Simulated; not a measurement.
Question: Spin polarisation of the 5s1 shell in Ag. Start: [Kr] 4d10 5s(up 0.5, down 0.5); electrons of 5s are moved from spin down to spin up, other shells keep equal spins. Method: scalar-relativistic Kohn-Sham, PBE, spin-polarised, spherical densities, point nucleus; computed with a radial shooting solver on a logarithmic mesh with Libxc functionals. Estimate the energy gained and the exchange splitting at a moment of 1 Bohr magnetons.

Answer: At moment 1 the spin-polarisation energy is -0.189 eV and the 5s exchange splitting 0.776 eV, that is 0.776 eV per Bohr magneton; E = -I m^2/4 would give I = 0.757 eV.

Of two timed runs behind this, the shorter needed 0.23 s of wall time and the longer 0.25 s, on one thread (processor not recorded).
